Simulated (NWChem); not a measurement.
|  | SMILES | formula | geometry optimised at |
|---|---|---|---|
| A | NB(F)/C=C\F | C2H4BF2N | B3LYP/6-31G* (spherical d) |
| B | C(F)([SiH2]N)F | CH5F2NSi | PBE0/def2-SVP |
| C | N[Si@@H](F)CF | CH5F2NSi | PBE0/def2-SVP |
| D | B(F)(F)/N=C/C | C2H4BF2N | B3LYP/6-31G* (spherical d) |

Task: Rank by dipole moment, lowest first, as NWChem gives it at B3LYP/def2-SVP. Flexible species stand in one conformer each, which need not be the lowest.

Result: A (1.36 D), C (1.62 D), B (2.76 D), D (3.50 D)
